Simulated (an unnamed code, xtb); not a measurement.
**Two structures of C2H6FIn**

Structure a: a singlet given by its coordinates. Structure b: `C[CH2][InH][F]`, a singlet. Both are isolated molecules in the gas phase, relaxed with PBE0-D3(BJ)/def2-SVP; the shapes shown needn't be the lowest conformers.

a (Å):

```xyz
10

C    -0.2461    0.5931    1.3087
C    -1.3419   -0.3517    1.7070
F     0.8235   -0.1518    0.7068
In   -0.4451   -2.2630    1.0458
H    -0.5439    1.3264    0.5451
H     0.2182    1.1201    2.1550
H    -2.2859   -0.1579    1.1797
H    -1.5281   -0.3582    2.7896
H     0.4925   -3.1711    2.1856
H    -0.8054   -2.8319   -0.5508
```

Close contacts (Å): C1–C2 1.50, C1–F3 1.44, C2–In4 2.21, F3–In4 2.49, C1–H5 1.10, C1–H6 1.10, C2–H7 1.10, C2–H8 1.10, In4–H9 1.73, In4–H10 1.73.

b (Å):

```xyz
10

C     0.6699    0.7623   -1.4420
C     0.3596    0.7156    0.0477
F    -1.3469   -0.7274    2.6282
In   -1.1351   -0.7172    0.6611
H    -2.2097   -1.8645   -0.0435
H     1.0503   -0.2004   -1.8184
H     1.4384    1.5206   -1.6684
H     1.2558    0.4783    0.6441
H     0.0002    1.6898    0.4187
H    -0.2166    1.0158   -2.0444
```

Question: Which of the two would you expect CCSD(T)/def2-SVP + ΔMP2/def2-TZVPP electronic energies to favour?

Answer: Structure b; the calculation gives E(b) − E(a) = −1.412 eV.

The same difference at several levels:

```tsv
level	geometry	E(b) − E(a) (eV)	departure from the last row (eV)	job, with rough time for the two
PBE0-D3(BJ)/def2-SVP	PBE0-D3(BJ)/def2-SVP	−1.219	+0.193	optimisation, 73 s
HF/def2-SVP	PBE0-D3(BJ)/def2-SVP	−1.262	+0.150	part of the CCSD(T) run
MP2/def2-SVP	PBE0-D3(BJ)/def2-SVP	−1.428	−0.015	part of the CCSD(T) run
CCSD(T)/def2-SVP	PBE0-D3(BJ)/def2-SVP	−1.314	+0.098	single point
CCSD(T)/def2-SVP + ΔMP2/def2-TZVPP	PBE0-D3(BJ)/def2-SVP	−1.412		single point, 31 s
```

None of the levels shown reverses the order. The largest departure from CCSD(T)/def2-SVP + ΔMP2/def2-TZVPP is that of PBE0-D3(BJ)/def2-SVP, 0.193 eV. Levels run at GFN2-xTB geometries aren't shown. The last row adds to CCSD(T) the change of the MP2 difference between the two basis sets, here −0.098 eV.

With harmonic frequencies from PBE0-D3(BJ)/def2-SVP (ideal gas, rigid rotor, one conformer each, 298.15 K, 1 atm): on the last row, ΔE + ΔZPE = −1.333 eV. A mode under 50 cm⁻¹ makes harmonic enthalpies and free energies unreliable, so none is given.

The correlated steps freeze 7 core orbitals; the filled d shell of In is correlated, in a basis made for valence electrons. Atoms past krypton carry core potentials in the def2 sets and no spin–orbit term is included. Codes used: unnamed code; the last row on 2 threads of Arm Neoverse V1 on a shared host.

Cost: 12 timed runs behind this (inputs of 10 atoms), on 2 threads of Arm Neoverse V1. The machines were shared with other jobs. The unnamed code was a development build.
